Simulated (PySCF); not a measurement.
Species: C4H4FO2 (doublet state).
Structure used (GFN2-xTB), in Å, numbered top down from 1:
```xyz
11
C4H4FO2 angstrom
O      0.4666    0.9777    1.5911
C      1.3104    0.2844    1.0843
C      1.1457   -0.5040   -0.1507
F      2.2806   -1.1795   -0.4667
C      0.0816   -0.5468   -0.9189
C     -1.2830   -0.0477   -0.9365
O     -1.8633    0.1001    0.3314
H      2.3260    0.1846    1.5000
H     -1.2841    0.9060   -1.4957
H     -1.9263   -0.7461   -1.4860
H     -1.2488    0.5740    0.9217
```

The hyperfine couplings belong to this conformer and change with its torsions.

As a line formula: `O=C/C(F)=[C]\CO` [radical].

Theory: PySCF 2.14.0, UKS B3LYP, pcH-1 on C F H O, non-relativistic, mean-field spin-orbit, GIAO. The structure is a single GFN2-xTB conformer in the gas phase; no vibrational or solvent corrections. The geometry wasn't refined by DFT: couplings that depend on bond lengths, twists or pyramidal angles can differ widely from those at the functional's own minimum. Stability of the SCF solution: not tested.

Principal values of hyperfine tensors in MHz (contact and dipolar terms together), for some of the nuclei:

| atom | isotope | A1 | A2 | A3 |
| --- | --- | --- | --- | --- |
| C5 | 13C | 159.84 | 183.77 | 384.81 |
| F4 | 19F | 40.19 | 102.07 | 289.40 |
| H10 | 1H | 58.91 | 62.53 | 78.88 |
| C3 | 13C | -60.89 | -42.06 | -17.96 |
| H8 | 1H | 33.32 | 35.18 | 39.64 |
| C2 | 13C | 28.92 | 30.35 | 43.59 |
| O7 | 17O | -39.40 | 5.13 | 7.16 |
| C6 | 13C | 4.28 | 5.78 | 14.74 |

Give the isotropic coupling of each nucleus in MHz and in mT (g = 2.0018), and the anisotropic part.

a_iso = (A1 + A2 + A3)/3, Ti = Ai − a_iso; 1 mT corresponds to 28.018 MHz.

```json
{"atom": "C5", "a_iso (MHz)": "242.80", "a_iso (mT)": "8.666", "T1": "-82.97", "T2": "-59.04", "T3": "142.01"}
{"atom": "F4", "a_iso (MHz)": "143.89", "a_iso (mT)": "5.136", "T1": "-103.69", "T2": "-41.82", "T3": "145.51"}
{"atom": "H10", "a_iso (MHz)": "66.78", "a_iso (mT)": "2.383", "T1": "-7.86", "T2": "-4.24", "T3": "12.11"}
{"atom": "C3", "a_iso (MHz)": "-40.30", "a_iso (mT)": "-1.438", "T1": "-20.58", "T2": "-1.75", "T3": "22.34"}
{"atom": "H8", "a_iso (MHz)": "36.05", "a_iso (mT)": "1.287", "T1": "-2.73", "T2": "-0.86", "T3": "3.59"}
{"atom": "C2", "a_iso (MHz)": "34.29", "a_iso (mT)": "1.224", "T1": "-5.36", "T2": "-3.94", "T3": "9.30"}
{"atom": "O7", "a_iso (MHz)": "-9.04", "a_iso (mT)": "-0.323", "T1": "-30.37", "T2": "14.16", "T3": "16.20"}
{"atom": "C6", "a_iso (MHz)": "8.27", "a_iso (mT)": "0.295", "T1": "-3.99", "T2": "-2.49", "T3": "6.48"}
```

What spin density at the nucleus of C6 lies behind its contact coupling (g_N = 1.40482)?

a_FC = 800.24 MHz bohr³ × g_N × ρ(0)/(2S). With a_FC = 8.27 MHz and 2S = 1, ρ(0) = 0.007355 bohr⁻³.

H9 (1H, g_N = 5.58569) isn't in the table. Its spin density at the nucleus is 0.005783 bohr⁻³. What is its contact coupling?

By the same relation, a_FC = 25.8 MHz. Its full tensor has the principal values 19.61, 21.78, 36.15 MHz.

What first-order splitting does F4 cause when the field lies along A1, A2 or A3 of its tensor (g taken as isotropic, no quadrupole term)?

2 lines (I = 1/2), spaced by |A_i|/(g × 13.996): 1.43, 3.64, 10.33 mT along the axes of A1, A2 and A3.

The run took 47 s wall (with the writing of density and orbital grids) on one thread of an Arm Neoverse V1, no GPU, shared host with 32 logical CPUs at a one-minute load of 29, and the process peaked at 0.83 GiB of memory.
